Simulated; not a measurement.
`C=[C](F)[GaH2]` + H₂Se → `[GaH2][SeH]` + `C=CF`  (ligand exchange at a Ga–C bond)

Program: an electronic-structure code. Geometries: PBE0-D4/def2-TZVP. ΔE: electronic, gas phase. CBS: MP2 limit from def2 TZ/QZ plus the TZ coupled-cluster correction, frozen cores. DFT in def2-TZVPP. For Ga, Se outer-core shells are correlated without core-valence functions, which leaves a few kJ/mol of doubt a bond. Scalar relativity is left out up to krypton.

`C=[C](F)[GaH2]`:

Cartesian coordinates in Å:
```
C -0.258 0.974 -1.009
C -0.328 -0.239 -0.470
F -0.991 -1.202 -1.154
Ga 0.468 -0.729 1.259
H 0.266 1.760 -0.481
H -0.712 1.205 -1.967
H 0.332 -2.185 1.808
H 1.224 0.416 2.014
```

H₂Se:

Cartesian coordinates in Å:
```
Se 0.209 0.298 -0.580
H -0.675 0.699 0.520
H 0.466 -0.997 0.060
```

`[GaH2][SeH]`:

Cartesian coordinates in Å:
```
Ga 0.182 0.626 -0.316
Se 0.302 -1.095 1.238
H -0.898 0.538 -1.438
H 1.220 1.773 -0.116
H -0.806 -1.843 0.632
```

`C=CF`:

```xyz
6

C    -0.090   -0.176   -0.673
C     0.105    0.089    0.602
F    -0.198    1.274    1.140
H    -0.508    0.561   -1.347
H     0.174   -1.152   -1.056
H     0.518   -0.596    1.334
```

Task: Is it downhill or uphill in electronic energy at CCSD(T)/CBS, and by how much? (Estimate.)

Result: the program gave: Downhill: ΔE = -120.3 kJ/mol.

Task: What do these levels give: BLYP-D4, PBE0-D4, r2SCANh-D4, r2SCAN0-D4, ωB97M-V, PBE, revPBE, PBE0, CCSD/def2-SVP, CCSD(T)/def2-SVP, HF/def2-TZVPP, HF/CBS(def2)? (An estimate is asked.)

Result: Computed: BLYP-D4 -116.1, PBE0-D4 -124.7, r2SCANh-D4 -125.5, r2SCAN0-D4 -127.4, ωB97M-V -118.5, PBE -122.1, revPBE -122.1, PBE0 -126.0, CCSD/def2-SVP -120.4, CCSD(T)/def2-SVP -119.2, HF/def2-TZVPP -131.1, HF/CBS(def2) -130.1 kJ/mol.

Largest T1 diagnostic among the species: 0.013.

From r2SCAN to r2SCAN0 (25 % exact exchange), in def2-TZVPP and without D4, ΔE moves by −3.4 kJ/mol. In def2-TZVPP, CCSD(T) changes the Hartree–Fock value by +12.2 kJ/mol (the triples alone add +1.3 kJ/mol) and MP2 changes it by +9.1 kJ/mol. Leaving LDA and LC-ωPBE aside and taking each functional with its dispersion term where it has one, the values spread over 11.3 kJ/mol, from r2SCAN0-D4 to BLYP-D4.

Wall-clock times of runs on species here (3 to 8 atoms): BLYP-D4/def2-TZVPP single point (4 runs), 0.5 to 1.9 s each; PBE0-D4/def2-TZVPP single point (4 runs), 0.56 to 2.6 s each; r2SCANh-D4/def2-TZVPP single point (4 runs), 1.2 to 5 s each; B97M-V/def2-TZVPP single point (4 runs), 2.3 to 9.5 s each; PBE0-D4/def2-TZVP relaxation (4 runs), 3.7 to 28 s each; PBE0-D4/def2-TZVP vibrational analysis (4 runs), 4.5 s to 1.8 min each. They ran on 2 threads of AMD EPYC 7R13 or Arm Neoverse V2 (where recorded). Some hosts were shared, and the program was a development build.
